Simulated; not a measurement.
`F[SiH2]C1(F)CO1` + H₂Te → `FC1([TeH])CO1` + `F[SiH3]` at 400 K and 1 bar (substitution at a C–Si bond).

Isolated molecules relaxed with PBE0-D4/def2-TZVP; ΔE leaves out vibrations. CBS: MP2 limit from def2 TZ/QZ plus the TZ coupled-cluster correction, frozen cores. This one scheme is used for every species. def2 core potentials past Kr. For Te outer-core shells are correlated without core-valence functions, which leaves a few kJ/mol of doubt a bond. One conformer a species, not always the lowest.

```csv
species,CCSD(T)/CBS energy (Eh),H − E (kJ/mol),S (J/(mol·K))
`F[SiH2]C1(F)CO1`,-642.35344,189.0,376.0
H₂Te,-268.91024,45.0,239.1
`FC1([TeH])CO1`,-520.52776,148.1,362.6
`F[SiH3]`,-390.72345,88.0,253.8
```

H − E and S are ideal-gas, rigid-rotor, harmonic terms from PBE0-D4/def2-TZVP, for one conformer and one mirror image of each species. 1 Eh = 2625.50 kJ/mol, R = 8.31446 J/(mol·K).

Task: By hand: ΔE, ΔH, ΔS and ΔG.

Result: ΔE = (-520.52776) + (-390.72345) − (-642.35344) − (-268.91024) = 0.01247 Eh = 32.7 kJ/mol. Δ(H − E) = 148.1 + 88.0 − 189.0 − 45.0 = 2.1, so ΔH = 34.8 kJ/mol. ΔS = 362.6 + 253.8 − 376.0 − 239.1 = 1.3 J/(mol·K). ΔG = 34.8 − 400 × (1.3)/1000 = 34.3 kJ/mol.

Task: By hand: the equilibrium constant, and the temperature at which ΔG would vanish if ΔH and ΔS stayed fixed.

Result: log₁₀ K = −ΔG/(RT ln 10) = -4.5. ΔG = 0 at ΔH/ΔS = 26769 K, far beyond where these terms or the molecules hold.

The number of gas molecules stays the same, so ΔS is small and ΔH decides. A doubt of 5 kJ/mol in ΔE shifts log₁₀ K by 0.7 here. Other conformers and mirror images would add mixing entropy, several J/(mol·K) or more a flexible species. These are equilibria of isolated gas molecules and say nothing of rates. Largest T1 diagnostic: 0.013 (customary marks: 0.02 for closed shells, 0.045 for open ones).

Wall times of runs on species here (3 to 10 atoms): PBE0-D4/def2-TZVP relaxation (4 runs), 1.4 to 38 s each; PBE0-D4/def2-TZVP vibrational analysis (4 runs), 1.5 s to 2 min each. They ran on 2 to 4 threads of Arm Neoverse V1 or Intel Xeon Platinum 8559C (where recorded). Some hosts were shared, so the times are rough. The program was a development build.
